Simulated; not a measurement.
Values are calculated unless marked as measured or tabulated.
All-electron atom: Mc in [Rn] 5f14 6d10 7s1 7p3 7d1 (a chosen configuration; the ground configuration is not known). Level of theory: scalar-relativistic Kohn-Sham, LDA (Slater exchange, VWN5 correlation), spin-polarised, spherical densities, finite nucleus; open shells are filled with parallel spins first (spin-orbit coupling, left out, can overturn this in heavy ions); Fermi nuclear charge, rms radius 6.1 fm (estimated from 0.836 A^(1/3) + 0.57 fm) (a radial shooting solver on a logarithmic mesh with Libxc functionals).

X-ray form factor f0, the Fourier transform of the density (f0(0) = 115):

sin(theta)/lambda (1/angstrom)  f0 (electrons)
0.05                                   112.879
0.1                                    108.728
0.15                                   103.703
0.2                                     98.368
0.25                                    93.090
0.3                                     88.029
0.4                                     78.820
0.5                                     70.958
0.6                                     64.338
0.8                                     53.909
1                                       46.100
1.25                                    38.912
1.5                                     33.660
2                                       25.919

The run behind this took 0.3 s of wall time on one thread (processor not recorded).
